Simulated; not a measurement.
Species: Bh2+. Configuration: [Rn] 5f14 6d3 7s1 7p1 (not the ground configuration). Method: Dirac Kohn-Sham, PBE, spin-unpolarised, spherical densities, finite nucleus; open shells are shared between the two j in proportion to 2j + 1; Fermi nuclear charge, rms radius 5.97 fm (estimated from 0.836 A^(1/3) + 0.57 fm); computed with a radial shooting solver on a logarithmic mesh with Libxc functionals.

Normalised radial functions P(r) = r R(r) (large component), r in bohr:

r	6p3/2	6d5/2	7p1/2
0.00233	0.0106	0.0001	0.0218
0.003209	0.0181	0.0003	0.0284
0.004419	0.0306	0.0007	0.0371
0.006037	0.0495	0.0016	0.0479
0.008314	0.0782	0.0037	0.0609
0.01145	0.1171	0.0083	0.0739
0.01577	0.1619	0.0181	0.0824
0.02171	0.1976	0.0372	0.0778
0.0299	0.1938	0.0705	0.0489
0.04118	0.1122	0.1191	-0.0097
0.05671	-0.0581	0.1698	-0.0810
0.0781	-0.2375	0.1819	-0.1119
0.1076	-0.2425	0.0978	-0.0428
0.1481	0.0388	-0.0897	0.0991
0.204	0.3556	-0.2460	0.1467
0.2809	0.2163	-0.1556	-0.0234
0.3868	-0.3412	0.1774	-0.2119
0.5327	-0.5065	0.3800	-0.0879
0.7336	0.1324	0.1287	0.2444
1.002	0.8559	-0.3805	0.3201
1.38	0.9842	-0.7548	-0.0224
1.901	0.6012	-0.7698	-0.4875
2.618	0.2118	-0.5233	-0.6874
3.605	0.0396	-0.2362	-0.5227
4.964	0.0033	-0.0640	-0.2284
6.836	0.0001	-0.0088	-0.0518
9.414	0.0000	-0.0005	-0.0049

6p3/2: eigenvalue -59.867 eV, 4 radial nodes at r = 0.0515, 0.143, 0.321, 0.698 bohr, <r> = 1.38 bohr, 90 % of the charge inside 1.98 bohr. 6d5/2: eigenvalue -23.447 eV, 3 radial nodes at r = 0.129, 0.330, 0.798 bohr, <r> = 1.96 bohr, 90 % of the charge inside 2.93 bohr. 7p1/2: eigenvalue -17.852 eV, 5 radial nodes at r = 0.0394, 0.119, 0.272, 0.581, 1.36 bohr, <r> = 2.94 bohr, 90 % of the charge inside 4.23 bohr.

Time and hardware: the run behind this took 0.23 s of wall time on one thread (processor not recorded).
